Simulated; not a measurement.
Hs2+, configuration [Rn] 5f14 6d5 7s1 (the NIST ground configuration).

Calculated with a radial shooting solver on a logarithmic mesh with Libxc functionals: Dirac Kohn-Sham, exchange-only PBE, spin-unpolarised, spherical densities, point nucleus; open shells are shared between the two j in proportion to 2j + 1.

Energy parts (Ry):
total: -85913.7376
kinetic: 120024.3950
electron-nucleus: -235471.8362
Hartree: 30827.8791
exchange: -1294.1755

Orbitals (lengths in bohr, moments of r in powers of bohr; <r^-3> diverges for s and p1/2; r(max) is where P^2 peaks):
orbital  occ.  eigenvalue (Ry)  <r^-3>    r(max)  small-component weight
1s1/2       2        -12826.74       -  0.005743                1.90e-01
2s1/2       2        -2561.448       -   0.03694                4.63e-02
2p1/2       2        -2478.462       -   0.02477                4.65e-02
2p3/2       4        -1826.729   64330   0.03612                3.59e-02
3s1/2       2        -679.2895       -    0.1060                1.62e-02
3p1/2       2        -642.4108       -   0.09702                1.61e-02
3p3/2       4        -486.0681   17170    0.1191                1.30e-02
3d3/2       4        -433.1749    3103   0.09032                1.29e-02
3d5/2       6        -405.3835    2132   0.09580                1.22e-02
4s1/2       2        -190.4315       -    0.2348                6.23e-03
4p1/2       2        -173.2477       -    0.2298                6.11e-03
4p3/2       4        -129.3726    4942    0.2706                4.91e-03
4d3/2       4        -103.9467   867.3    0.2567                4.68e-03
4d5/2       6        -96.62944   575.4    0.2674                4.43e-03
4f5/2       6        -63.18103   154.5    0.2199                4.08e-03
4f7/2       8        -61.06264   140.9    0.2244                3.97e-03
5s1/2       2        -48.18088       -    0.4707                2.30e-03
5p1/2       2        -40.81154       -    0.4776                2.18e-03
5p3/2       4        -28.64802    1361    0.5558                1.69e-03
5d3/2       4        -18.29129   212.0    0.5786                1.46e-03
5d5/2       6        -16.54564   137.5    0.6014                1.36e-03
5f5/2       6         -4.60951   25.04    0.6647                9.11e-04
5f7/2       8         -4.27968   22.31    0.6784                8.72e-04
6s1/2       2         -9.02083       -    0.9529                6.29e-04
6p1/2       2         -6.57005       -     1.013                5.33e-04
6p3/2       4         -4.30836   234.5     1.216                3.58e-04
6d3/2       2         -1.70904   20.79     1.516                1.88e-04
6d5/2       3         -1.54499   12.58     1.607                1.64e-04
7s1/2       1         -1.69206       -     2.240                1.03e-04

The highest occupied level is 6d5/2 at -21.021 eV. For comparison, the ionisation energy in NIST's Atomic Spectra Database is 29.3 eV (semi-empirical). In exact Kohn-Sham theory the highest level is minus the ionisation energy, but local and semilocal functionals leave it too shallow, through self-interaction and a potential that decays too fast; potentials with the right tail come closer. Summed over all electrons, <r^2> = 62.54 bohr^2, which gives a Langevin (diamagnetic) susceptibility term of -49.5 x 10^-6 cm^3/mol.

Beside tabulated values, note that spin-unpolarised runs miss the spin-polarisation part of the exchange energy of open shells.

The run behind this took 0.29 s of wall time on one thread (processor not recorded).
